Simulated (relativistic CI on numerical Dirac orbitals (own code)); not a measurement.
## Ts LIV: computed level list

Method of calculation: Dirac-Coulomb-Breit CI, orbitals from a KLI potential per configuration, QED by a radiative potential, unscaled Slater integrals (own radial code, finite nucleus).

CI space (outside the closed core [Kr] 4d10): 4f¹⁴5s²5p², 4f¹⁴5s²5p5d, 4f¹⁴5s5p³, 4f¹⁴5s²5d², 4f¹⁴5p⁴, 4f¹⁴5s²5p5f, 4f¹⁴5s5p²5d, 4f¹⁴5s²5p5g, 4f¹⁴5s²5f², 4f¹⁴5s5p²5f, 4f¹⁴5p²5d², 4f¹²5s²5p⁴, 4f¹⁴5s²5d5f, 4f¹⁴5s5p²5g, 4f¹⁴5s²5p6s, 4f¹⁴5s²5g². Levels of other configurations are missing.

The lowest level is 4f¹⁴5s²5p² ³P0, with 67 % of that term; Hund's rules for 4f¹⁴5s²5p² give ³P with J = 0, in agreement.

```csv
No.,Configuration,Term,J,E (Ry),%,Landé g,Lifetime (s),jj configuration (%)
1,4f¹⁴5s²5p²,³P,0,0.0000,67,,,5p1/2^2 (100)
2,4f¹⁴5s²5p²,³P,1,26.7228,100,1.495,4.22e-09,5p1/2 5p3/2 (100)
3,4f¹⁴5s²5p²,¹D,2,26.9913,66,1.163,7.69e-09,5p1/2 5p3/2 (100)
4,4f¹⁴5s5p³,³P°,2,35.8491,49,1.509,1.53e-11,5s 5p3/2 (99)
5,4f¹⁴5s5p³,¹P°,1,36.8684,31,1.132,1.72e-13,5s 5p3/2 (97)
6,4f¹⁴5s²5p5d,³F°,2,40.4785,75,0.757,1.35e-11,5p1/2 5d3/2 (100)
7,4f¹⁴5s²5p5d,³D°,1,41.6718,50,0.837,6.09e-14,5p1/2 5d3/2 (97)
8,4f¹⁴5s²5p5d,³P°,2,45.5060,47,1.287,6.65e-13,5p1/2 5d5/2 (99)
9,4f¹⁴5s²5p5d,³F°,3,45.5494,48,1.107,8.22e-13,5p1/2 5d5/2 (100)
10,4f¹⁴5s5p²5d,³D,1,49.6301,48,0.475,5.90e-12,5s 5p1/2^2 5d3/2 (100)
11,4f¹⁴5s5p²5d,³D,2,49.8986,30,1.114,5.64e-12,5s 5p1/2^2 5d3/2 (99)
12,4f¹⁴5s²5p²,³P,2,53.9464,65,1.324,3.85e-10,5p3/2^2 (99)
13,4f¹⁴5s5p²5d,³D,3,54.4657,38,1.336,7.88e-13,5s 5p1/2^2 5d5/2 (99)
14,4f¹⁴5s²5p²,¹S,0,54.6004,67,,3.53e-10,5p3/2^2 (99)
15,4f¹⁴5s5p²5d,³D,2,54.9799,26,1.044,7.30e-13,5s 5p1/2^2 5d5/2 (99)
16,4f¹⁴5s²5p5f,³G,3,62.0255,73,0.819,5.30e-13,5p1/2 5f5/2 (100)
17,4f¹⁴5s5p³,³D°,2,62.1369,50,1.555,4.79e-13,5s 5p1/2 5p3/2^2 (99)
18,4f¹⁴5s²5p5f,³F,2,62.5022,45,0.882,5.30e-13,5p1/2 5f5/2 (99)
19,4f¹⁴5s5p³,³D°,3,62.8579,98,1.325,5.48e-13,5s 5p1/2 5p3/2^2 (98)
20,4f¹⁴5s5p³,³P°,0,63.2212,98,,2.54e-13,5s 5p1/2 5p3/2^2 (98)
21,4f¹⁴5s²5p5f,³D,3,63.5883,53,1.199,7.10e-13,5p1/2 5f7/2 (99)
22,4f¹⁴5s²5p5f,³G,4,63.5936,42,1.079,8.47e-13,5p1/2 5f7/2 (100)
23,4f¹⁴5s5p³,³S°,1,63.8777,37,1.314,1.09e-13,5s 5p1/2 5p3/2^2 (98)
24,4f¹⁴5s5p³,¹D°,2,63.8834,74,1.093,1.01e-13,5s 5p1/2 5p3/2^2 (96)
25,4f¹⁴5s5p³,³P°,1,63.9633,44,1.336,1.17e-13,5s 5p1/2 5p3/2^2 (99)
26,4f¹⁴5s²5p5d,³D°,2,68.2649,51,1.051,7.33e-14,5p3/2 5d3/2 (96)
27,4f¹⁴5s²5p5d,³P°,0,68.4131,97,,9.03e-14,5p3/2 5d3/2 (97)
28,4f¹⁴5s²5p5d,³F°,3,68.4320,51,1.078,9.58e-14,5p3/2 5d3/2 (98)
29,4f¹⁴5s²5p5d,³P°,1,68.4583,56,1.092,8.76e-14,5p3/2 5d3/2 (98)
30,4f¹⁴5s5p²5f,³F°,2,71.2626,46,0.651,4.03e-13,5s 5p1/2^2 5f5/2 (100)
31,4f¹⁴5s5p²5f,³F°,3,71.3741,30,1.059,4.52e-13,5s 5p1/2^2 5f5/2 (97)
32,4f¹⁴5s²5p5d,³F°,4,71.9187,100,1.245,2.13e-09,5p3/2 5d5/2 (100)
33,4f¹⁴5s²5p5d,³P°,2,72.4059,44,1.225,1.05e-12,5p3/2 5d5/2 (99)
34,4f¹⁴5s5p²5f,³F°,4,72.6208,39,1.251,7.18e-13,5s 5p1/2^2 5f7/2 (99)
35,4f¹⁴5p⁴,³P,2,72.8900,62,1.317,1.15e-13,5p3/2^2 (93)
36,4f¹⁴5s5p²5f,³F°,3,72.9845,25,1.015,6.36e-13,5s 5p1/2^2 5f7/2 (98)
37,4f¹⁴5s²5p6s,³P°,0,73.1253,100,,7.09e-14,5p1/2 6s (100)
38,4f¹⁴5s²5p6s,³P°,1,73.1644,59,1.302,6.67e-14,5p1/2 6s (89)
39,4f¹⁴5s²5p5d,³D°,3,73.2480,65,1.215,3.78e-13,5p3/2 5d5/2 (98)
40,4f¹⁴5s²5p5d,¹P°,1,73.4839,56,1.097,3.31e-13,5p3/2 5d5/2 (88)
41,4f¹⁴5p⁴,¹S,0,73.4972,61,,1.14e-13,5p3/2^2 (92)
42,4f¹⁴5s5p²5d,⁵D,0,75.6052,81,,1.68e-12,5s 5p1/2 5p3/2 5d3/2 (97)
43,4f¹⁴5s5p²5d,⁵D,1,75.6533,49,1.115,3.02e-12,5s 5p1/2 5p3/2 5d3/2 (100)
44,4f¹⁴5s5p²5d,⁵F,2,75.6579,44,1.067,6.02e-13,5s 5p1/2 5p3/2 5d3/2 (97)
45,4f¹⁴5s5p²5d,⁵F,3,75.9040,42,1.119,1.69e-12,5s 5p1/2 5p3/2 5d3/2 (98)
46,4f¹⁴5s5p²5d,³G,4,76.5385,33,1.150,7.95e-12,5s 5p1/2 5p3/2 5d3/2 (97)
47,4f¹⁴5s5p²5d,³F,2,77.0086,62,0.957,1.25e-13,5s 5p1/2 5p3/2 5d3/2 (97)
48,4f¹⁴5s5p²5d,³D,3,77.1185,27,1.156,8.83e-14,5s 5p1/2 5p3/2 5d3/2 (98)
49,4f¹⁴5s5p²5d,³D,1,77.2117,20,1.266,8.62e-14,5s 5p1/2 5p3/2 5d3/2 (99)
50,4f¹⁴5s5p²5d,³D,2,77.2828,32,1.334,7.52e-14,5s 5p1/2 5p3/2 5d3/2 (97)
51,4f¹⁴5s5p²5d,³G,3,77.4075,30,1.060,9.13e-14,5s 5p1/2 5p3/2 5d3/2 (98)
52,4f¹⁴5s5p²5d,³D,1,77.4082,38,1.196,9.12e-14,5s 5p1/2 5p3/2 5d3/2 (99)
53,4f¹⁴5s5p²5d,³D,1,78.1915,39,0.993,4.63e-14,5s 5p1/2 5p3/2 5d3/2 (98)
54,4f¹⁴5s5p²5d,³F,2,78.3685,31,0.999,4.42e-14,5s 5p1/2 5p3/2 5d3/2 (95)
55,4f¹⁴5s5p²5d,³P,0,78.4386,74,,4.71e-14,5s 5p1/2 5p3/2 5d3/2 (92)
56,4f¹⁴5s²5p5g,³H°,4,79.7155,72,0.856,1.05e-12,5p1/2 5g7/2 (100)
57,4f¹⁴5s5p²5d,⁵D,4,79.7779,46,1.382,1.19e-11,5s 5p1/2 5p3/2 5d5/2 (100)
58,4f¹⁴5s²5p5g,³G°,3,80.0276,43,0.911,9.23e-13,5p1/2 5g7/2 (99)
59,4f¹⁴5s²5p5g,³F°,4,80.1572,56,1.153,1.04e-12,5p1/2 5g9/2 (99)
60,4f¹⁴5s²5p5g,³H°,5,80.1657,40,1.064,1.26e-12,5p1/2 5g9/2 (100)
61,4f¹⁴5s5p²5d,³G,5,80.5543,63,1.265,2.41e-11,5s 5p1/2 5p3/2 5d5/2 (99)
62,4f¹⁴5s5p²5d,³P,2,80.5674,34,1.367,4.56e-13,5s 5p1/2 5p3/2 5d5/2 (99)
63,4f¹⁴5s5p²5d,³F,3,81.0109,42,1.275,5.11e-13,5s 5p1/2 5p3/2 5d5/2 (98)
64,4f¹⁴5s5p²5d,³D,3,81.3173,58,1.285,3.22e-13,5s 5p1/2 5p3/2 5d5/2 (99)
65,4f¹⁴5s5p²5d,³P,1,81.3584,34,1.147,5.62e-13,5s 5p1/2 5p3/2 5d5/2 (97)
66,4f¹⁴5s5p²5d,¹G,4,81.4218,43,1.140,3.57e-13,5s 5p1/2 5p3/2 5d5/2 (97)
67,4f¹⁴5s5p²5d,¹D,2,81.5081,33,1.112,3.54e-13,5s 5p1/2 5p3/2 5d5/2 (96)
68,4f¹⁴5s5p²5d,³D,3,81.7095,45,1.266,1.15e-13,5s 5p1/2 5p3/2 5d5/2 (99)
69,4f¹⁴5s5p²5d,³F,4,81.9551,65,1.205,1.69e-13,5s 5p1/2 5p3/2 5d5/2 (97)
70,4f¹⁴5s5p²5d,³D,1,81.9872,40,0.923,2.22e-13,5s 5p1/2 5p3/2 5d5/2 (98)
```

Energies count from the lowest computed level; ° marks odd parity; lifetimes are radiative, by E1, M1, E2, M2 decay to levels of this space only. Filled j subshells are mostly left out of the jj labels.

The mean weight of the leading LS term, summed over parents, in these 70 levels is 53 %, and that of the leading jj configuration (from the same eigenvectors) 98 %, so jj coupling describes them better and the LS labels are nominal.

At this charge energies of transitions that change n are usually good to better than 1 %, and those within a shell (Δn = 0) to a few per cent.

LS names give the leading component of a level, which can be under half, so a name can repeat, a term be missing and a line seem to break the LS rules.

Timing: the calculation behind this took 1.2 s of wall time on one thread (processor not recorded).
